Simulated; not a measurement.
The numbers below are computed, except where a source is named.
Coulomb parameter of the 5f shell of the plutonium ion Pu2+ in the model configuration [Rn] 5f4 6d2, as a second difference U = [E(n + 0.5) + E(n - 0.5) - 2 E(n)] / (0.5)^2 with all orbitals relaxed. "Bare": the charge of the atom changes with n. "Screened": the 6d shell takes up the change at fixed total charge, which measures U(5f,5f) + U(6d,6d) - 2 U(5f,6d). Level of theory: scalar-relativistic Kohn-Sham, PBE, spin-unpolarised, spherical densities, point nucleus (a radial shooting solver on a logarithmic mesh with Libxc functionals).

[
 {"case": "start", "configuration": "[Rn] 5f4 6d2", "E - E(n) (eV)": "0.000"},
 {"case": "bare +0.5", "configuration": "[Rn] 5f4.5 6d2", "E - E(n) (eV)": "-9.561"},
 {"case": "bare -0.5", "configuration": "[Rn] 5f3.5 6d2", "E - E(n) (eV)": "12.848"},
 {"case": "screened +0.5", "configuration": "[Rn] 5f4.5 6d1.5", "E - E(n) (eV)": "-3.024"},
 {"case": "screened -0.5", "configuration": "[Rn] 5f3.5 6d2.5", "E - E(n) (eV)": "3.657"}
]

U(bare) = 13.148 eV, U(screened by 6d) = 2.532 eV, against the Slater integral F0(5f,5f) = 19.652 eV with frozen orbitals.

Timing: 5 timed runs behind this took 0.26 to 0.27 s of wall time each (median 0.26 s), on one thread (processor not recorded).
